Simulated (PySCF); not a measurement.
## Finite-field polarisability of Cl- (chlorine, charge -1)

[Ar], closed-shell 1S. Calculation: PySCF 2.14, in def2-TZVPPD (6s6p4d1f, 51 functions); no relativity, point nucleus. Frozen: [Ne]. Energy changes in a uniform field (μhartree):

```tsv
axis	F (au)	HF	MP2	CCSD	CCSD(T)
x	0.0027	-99.845	-108.936	-107.437	-110.030
x	0.0054	-399.520	-435.925	-429.935	-440.318
```

(1) Derive α along x at CCSD(T) from the two fields.

(2) And the mean polarisability at each level?

The polarisability of an anion needs two sets of diffuse s and p functions; this basis lacks them, so these values show the method and not the converged property.

Results:

(1) With ΔE = −αF²/2 − γF⁴/24, α = −(16 ΔE(F) − ΔE(2F))/(6F²) = 30.18 bohr³.

(2) HF 27.39, MP2 29.88, CCSD 29.47, CCSD(T) 30.18 bohr³.
